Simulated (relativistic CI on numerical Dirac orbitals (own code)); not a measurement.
Sensitivity of the levels of Lr²⁸⁺ to α and to the nuclear radius

Calculated at this level of theory: Dirac-Coulomb-Breit CI, KLI orbitals optimised for each configuration, derivatives by finite differences, unscaled Slater integrals, QED left out (own radial code, finite nucleus).

Configuration list (outside the closed core [Kr] 4d10 4f14): 5s2 5p6 5d7, 5s2 5p6 5d6 5f, 5s2 5p5 5d8, 5s2 5p4 5d9, 5s2 5p6 5d6 6s, 5s 5p6 5d8, 5s2 5p6 5d5 6s2, 5p6 5d9. Levels of other configurations are missing.

With x = (α/α₀)² − 1 an excitation energy changes as ω = ω₀ + qx; K = 2q/ω₀ is the relative enhancement. Terms are leading LS components, so labels can repeat. The field-shift factor is F = δν/δ⟨r²⟩ for the transition from the lowest level.

Lowest level 5s2 5p6 5d7 4F_9/2.

```
              Level  ω₀ (cm⁻¹)  q (cm⁻¹)       K  F (GHz/fm²)
 5s2 5p6 5d7 2P_3/2      25263     399.6  0.0316       -0.815
 5s2 5p6 5d7 2D_5/2      41785      4089   0.196         2.08
 5s2 5p6 5d7 4F_7/2     166348    177800    2.14         37.8
 5s2 5p6 5d7 4F_9/2     184548    175100     1.9         37.9
 5s2 5p6 5d7 4P_3/2     186675    177900    1.91           40
 5s2 5p6 5d7 4P_5/2     192329    179900    1.87         40.6
 5s2 5p6 5d7 4P_1/2     194901    177700    1.82         36.4
5s2 5p6 5d7 2H_11/2     206039    175600     1.7         39.6
 5s2 5p6 5d7 2F_7/2     218026    179000    1.64         41.1
 5s2 5p6 5d7 2F_5/2     226018    173800    1.54         41.8
 5s2 5p6 5d7 2D_3/2     265344    178100    1.34         43.4
 5s2 5p6 5d7 4F_5/2     350243    353400    2.02         75.5
 5s2 5p6 5d7 4P_3/2     358221    355300    1.98         75.1
```

At this charge energies of transitions that change n are usually good to better than 1 %, and those within a shell (Δn = 0) to a few per cent. Terms inside the open d or f shell come out 10 to 20 % too wide with unscaled integrals.
